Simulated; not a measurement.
The einsteinium ion Es67+, configuration [Ar] 3d10 4s2 4p2.

Calculated with a radial shooting solver on a logarithmic mesh with Libxc functionals: non-relativistic Kohn-Sham, LB94 model potential, spin-polarised, spherical densities, point nucleus; open shells are filled with parallel spins first (spin-orbit coupling, left out, can overturn this in heavy ions); relativity is left out, which matters for an element this heavy.

Energy parts (hartree):
kinetic: 26584.2869
electron-nucleus: -56947.7414
Hartree: 4118.5912
(The LB94 potential has no energy functional, so no total or exchange-correlation energy is given.)

Orbitals (lengths in bohr, moments of r in powers of bohr):
1s up: occ. 1; eigenvalue (hartree) -4466.366; <r> 0.01526
1s down: occ. 1; eigenvalue (hartree) -4466.362; <r> 0.01526
2s up: occ. 1; eigenvalue (hartree) -914.5780; <r> 0.06351
2s down: occ. 1; eigenvalue (hartree) -914.5223; <r> 0.06351
2p up: occ. 3; eigenvalue (hartree) -892.8047; <r> 0.05348
2p down: occ. 3; eigenvalue (hartree) -892.7028; <r> 0.05349
3s up: occ. 1; eigenvalue (hartree) -343.0313; <r> 0.1541
3s down: occ. 1; eigenvalue (hartree) -343.0399; <r> 0.1541
3p up: occ. 3; eigenvalue (hartree) -332.6153; <r> 0.1455
3p down: occ. 3; eigenvalue (hartree) -332.5980; <r> 0.1456
3d up: occ. 5; eigenvalue (hartree) -313.6070; <r> 0.1254
3d down: occ. 5; eigenvalue (hartree) -313.5775; <r> 0.1255
4s up: occ. 1; eigenvalue (hartree) -176.6748; <r> 0.2926
4s down: occ. 1; eigenvalue (hartree) -176.4581; <r> 0.2920
4p up: occ. 2; eigenvalue (hartree) -171.9431; <r> 0.2867
4p down: occ. 0; eigenvalue (hartree) -171.7620; <r> 0.2860

The highest occupied level is 4p up at -4678.8 eV. The electron density at the nucleus is 7.038e+05 e/bohr^3. Spin moment in Bohr magnetons: 2. The spin density at the nucleus is -10.98 e/bohr^3 (1s -7.75, 2s 7.80, 3s 14.61, 4s -25.64). Summed over all electrons, <r^2> = 0.7907 bohr^2, which gives a Langevin (diamagnetic) susceptibility term of -0.626 x 10^-6 cm^3/mol. For comparison, the ionisation energy in NIST's Atomic Spectra Database is 5260 eV (theoretical). In exact Kohn-Sham theory the highest level is minus the ionisation energy, but local and semilocal functionals leave it too shallow, through self-interaction and a potential that decays too fast; potentials with the right tail come closer.

Timing: the calculation behind this took 0.16 s (wall time) on one thread (processor not recorded).
